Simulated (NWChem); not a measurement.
Species: BNH6; SMILES of its parts B.N

```xyz
8

B      0.0000     0.0000     0.9258
H      1.1609     0.2125     1.2515
H     -0.7645     0.8992     1.2515
H     -0.3965    -1.1116     1.2515
N      0.0000     0.0000    -0.7099
H      0.6142    -0.7264    -1.0797
H      0.3220     0.8951    -1.0797
H     -0.9362    -0.1687    -1.0797
```
Atoms are numbered in this order, from 1.

The geometry was optimised at PBE0/def2-SVP.

List the 6 lowest vertical singlet excitations and the 6 lowest triplet ones from B3LYP/6-31G* (spherical d), full TDDFT (NWChem).


| state | energy (eV) | oscillator strength | leading excitation (squared amplitude) |
|---|---|---|---|
| S1 | 6.87 | 0.000 | HOMO → LUMO (0.99) |
| S2 | 6.87 | 0.000 | HOMO−1 → LUMO (0.99) |
| S3 | 8.85 | 0.000 | HOMO → LUMO+1 (0.42) |
| S4 | 8.89 | 0.002 | HOMO−1 → LUMO+2 (0.49) |
| S5 | 8.89 | 0.002 | HOMO−1 → LUMO+1 (0.49) |
| S6 | 8.90 | 0.002 | HOMO → LUMO+2 (0.33) |
| T1 | 6.74 | spin-forbidden | HOMO → LUMO (0.99) |
| T2 | 6.74 | spin-forbidden | HOMO−1 → LUMO (0.99) |
| T3 | 8.66 | spin-forbidden | HOMO−2 → LUMO (0.97) |
| T4 | 8.77 | spin-forbidden | HOMO−1 → LUMO+1 (0.40) |
| T5 | 8.81 | spin-forbidden | HOMO → LUMO+1 (0.50) |
| T6 | 8.81 | spin-forbidden | HOMO−1 → LUMO+1 (0.50) |
